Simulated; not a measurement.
Results of a calculation; reference values are marked as such.
Species: the vanadium ion V2+. Configuration: [Ar] 3d3 (the NIST ground configuration).

Code: a radial shooting solver on a logarithmic mesh with Libxc functionals. Model: Dirac Kohn-Sham, RPBE, spin-unpolarised, spherical densities, point nucleus; open shells are shared between the two j in proportion to 2j + 1.

Energy parts (Ry):
total: -1896.78934
kinetic: 1917.21528
electron-nucleus: -4491.76933
Hartree: 767.73777
exchange-correlation: -89.97305

Orbitals (lengths in bohr, moments of r in powers of bohr; <r^-3> diverges for s and p1/2):
orbital  occ.  eigenvalue (Ry)  <r^-3>  small-component weight
1s1/2       2        -395.5218       -                6.81e-03
2s1/2       2        -45.50214       -                1.20e-03
2p1/2       2        -38.52444       -                1.18e-03
2p3/2       4        -38.00253   304.8                1.17e-03
3s1/2       2         -6.38175       -                2.51e-04
3p1/2       2         -4.49251       -                2.17e-04
3p3/2       4         -4.43168   35.77                2.15e-04
3d3/2     1.2         -1.56403   2.761                1.29e-04
3d5/2     1.8         -1.55883   2.726                1.28e-04

The highest occupied level is 3d5/2 at -21.209 eV. Summed over all electrons, <r^2> = 16.89 bohr^2, which gives a Langevin (diamagnetic) susceptibility term of -13.4 x 10^-6 cm^3/mol. For comparison, the ionisation energy in NIST's Atomic Spectra Database is 29.311 eV (measured). In exact Kohn-Sham theory the highest level is minus the ionisation energy, but local and semilocal functionals leave it too shallow, through self-interaction and a potential that decays too fast; potentials with the right tail come closer.

Beside tabulated values, note that spin-unpolarised runs miss the spin-polarisation part of the exchange energy of open shells.

Timing: the calculation behind this took 0.09 s (wall time) on one thread (processor not recorded).
